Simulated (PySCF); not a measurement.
Excitations are Tamm–Dancoff values on a coarser integration grid. The basis has no diffuse functions, so Rydberg states are missing or too high.

Species: H₃InO₂S, SMILES `[In]([OH])([SH])[OH]` (charge 0, multiplicity 1).

**Question.** Give the brightest of the four lowest singlets (TDA), S1–T1 gap (TDA), S1 excitation (TDA), S1 oscillator strength and HOMO–LUMO gap at the level PBE0-D3(BJ)/def2-TZVP (PySCF).

**Answer.** 
```
Item                                           Value
-------------------------------------------  -------
brightest of the four lowest singlets (TDA)  5.82 eV
S1–T1 gap (TDA)                              0.38 eV
S1 excitation (TDA)                          4.65 eV
S1 oscillator strength                         0.008
HOMO–LUMO gap                                6.06 eV
```
